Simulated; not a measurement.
Ru3+, 41 electrons, occupied as [Kr] 4d5.

Calculated with a radial shooting solver on a logarithmic mesh with Libxc functionals: scalar-relativistic Kohn-Sham, XLYP, spin-unpolarised, spherical densities, finite nucleus; Fermi nuclear charge, rms radius 4.4809 fm.

Energy parts (eV):
| part | energy |
|---|---|
| total | -123257.622 |
| kinetic | 127465.396 |
| electron-nucleus | -295868.501 |
| Hartree | 48773.426 |
| exchange-correlation | -3627.942 |

Orbitals (lengths in bohr, moments of r in powers of bohr; <r^-3> diverges for s and p1/2):
orbital  occ.  eigenvalue (eV)      <r^4>   <1/r>  <r^-3>
1s          2        -21978.64  5.906e-06   45.88       -
2s          2        -3190.723   0.001076   10.37       -
2p          6        -2861.676  0.0007702   10.06    3002
3s          2        -590.8621    0.05315   3.594       -
3p          6        -482.7515    0.05782   3.423   515.1
3d         10        -308.7328    0.05951   3.195   69.42
4s          2        -110.9912      1.992   1.358       -
4p          6         -80.6078      3.065   1.218   81.63
4d          5         -37.2719      10.82  0.9156   6.774

The highest occupied level is 4d at -37.272 eV. For comparison, the ionisation energy in NIST's Atomic Spectra Database is 45 eV (theoretical). In exact Kohn-Sham theory the highest level is minus the ionisation energy, but local and semilocal functionals leave it too shallow, through self-interaction and a potential that decays too fast; potentials with the right tail come closer. The electron density at the nucleus is 1.126e+05 e/bohr^3 (large components only). The density falls to 0.001 e/bohr^3 at r = 3.25 bohr. Summed over all electrons, <r^2> = 26.49 bohr^2, which gives a Langevin (diamagnetic) susceptibility term of -21 x 10^-6 cm^3/mol.

Beside tabulated values, note that spin-unpolarised runs miss the spin-polarisation part of the exchange energy of open shells.

Cost: the calculation behind this needed 0.14 s of wall time on one thread (processor not recorded).
